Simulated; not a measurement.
All-electron atom: Cf I in [Rn] 5f10 7s2. Method: scalar-relativistic Kohn-Sham, LDA (Slater exchange, Perdew-Zunger correlation), spin-polarised, spherical densities, point nucleus; open shells are filled with parallel spins first (spin-orbit coupling, left out, can overturn this in heavy ions); computed with a radial shooting solver on a logarithmic mesh with Libxc functionals.

Radial electron density D(r) = 4 pi r^2 rho(r):

```
   r/bohr * D(r) (the largest magnitude, 193, reaches the edge; | marks zero)
 0.001661 |               *
 0.002325 |                     *
 0.003253 |                             *
 0.004552 |                                   *
  0.00637 |                                        *
 0.008985 |                                        *
  0.01257 |                                    *
  0.01759 |                                   *
  0.02462 |                                            *
  0.03445 |                                                      *
  0.04821 |                                                   *
  0.06746 |                                           *
   0.0944 |                                                   *
   0.1321 |                                                *
   0.1848 |                                  *
   0.2587 |                                       *
    0.362 |                          *
   0.5065 |             *
   0.7088 |            *
   0.9918 |      *
    1.388 |   *
    1.958 | *
     2.74 *
    3.834 *
    5.364 *
    7.507 *
     10.5 *
```

D(r) has 4 maxima, at r = 0.00747, 0.0385, 0.109, 0.263 bohr, and minima at 0.0156, 0.0680, 0.189 bohr, inside which lie 1.82, 10.74, 30.16 electrons.

The calculation behind this took 0.55 s on one thread (processor not recorded).
